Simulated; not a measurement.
The numbers below are computed, except where a source is named.
Ionisation ladder of radon, from Rn44+ to Rn65+. Each ion is in the ground configuration listed by NIST, and IE = E(next ion) - E(this ion). Code: a radial shooting solver on a logarithmic mesh with Libxc functionals. Model: scalar-relativistic Kohn-Sham, PBEsol, spin-polarised, spherical densities, finite nucleus; open shells are filled with parallel spins first (spin-orbit coupling, left out, can overturn this in heavy ions); Fermi nuclear charge, rms radius 5.6915 fm.

species,configuration,"IE, Delta-SCF (eV)",-e(HOMO) (eV),HOMO,"IE, NIST (eV)",kind,error (eV)
Rn44+,[Kr] 4d6,2304.8,2274.1,4d down,2293,theory,+11.8
Rn45+,[Kr] 4d5,2386.2,2354.5,4d up,2357,theory,+29.2
Rn46+,[Kr] 4d4,2452.7,2420.9,4d up,2467,theory,-14.3
Rn47+,[Kr] 4d3,2519.6,2487.6,4d up,2535,theory,-15.4
Rn48+,[Kr] 4d2,2586.9,2554.7,4d up,2606,theory,-19.1
Rn49+,[Kr] 4d1,2654.3,2622.1,4d up,2674,theory,-19.7
Rn50+,[Kr],3005.4,2974.3,4p,2944,theory,+61.4
Rn51+,[Ar] 3d10 4s2 4p5,3071.6,3040.7,4p down,3010,theory,+61.6
Rn52+,[Ar] 3d10 4s2 4p4,3136.8,3106.5,4p down,3082,theory,+54.8
Rn53+,[Ar] 3d10 4s2 4p3,3221.5,3189.6,4p up,3149,theory,+72.5
Rn54+,[Ar] 3d10 4s2 4p2,3289.0,3257.4,4p up,3433,theory,-144.0
Rn55+,[Ar] 3d10 4s2 4p1,3355.6,3324.5,4p up,3510,theory,-154.4
Rn56+,[Ar] 3d10 4s2,3716.4,3685.0,4s,3699,theory,+17.4
Rn57+,[Ar] 3d10 4s1,3793.0,3761.3,4s up,3777,semi-emp.,+16.0
Rn58+,[Ar] 3d10,6227.1,6153.8,3d,6169,theory,+58.1
Rn59+,[Ar] 3d9,6382.0,6308.1,3d down,6318,theory,+64.0
Rn60+,[Ar] 3d8,6537.7,6463.5,3d down,6476,theory,+61.7
Rn61+,[Ar] 3d7,6694.2,6619.7,3d down,6646,theory,+48.2
Rn62+,[Ar] 3d6,6851.2,6776.5,3d down,6807,theory,+44.2
Rn63+,[Ar] 3d5,7053.8,6976.4,3d up,6964,theory,+89.8
Rn64+,[Ar] 3d4,7216.7,7138.9,3d up,7283,theory,-66.3
Rn65+,[Ar] 3d3,7380.5,7302.3,3d up,7450,theory,-69.5

Reference values: NIST Atomic Spectra Database (exp. = measured, semi-emp. = semi-empirical, theory = theoretical value adopted there). The ionisation energy per charge of the ion left behind rises most, in proportion, at Rn58+ ([Ar] 3d10), from 65.396 to 105.54 eV. Open shells are spherical and high-spin; term and fine-structure splittings are not resolved. Spin-orbit splitting is averaged out at the scalar-relativistic level.

Timing: 23 timed runs behind this needed 0.11 to 0.18 s of wall time each (median 0.15 s), on one thread (processor not recorded).
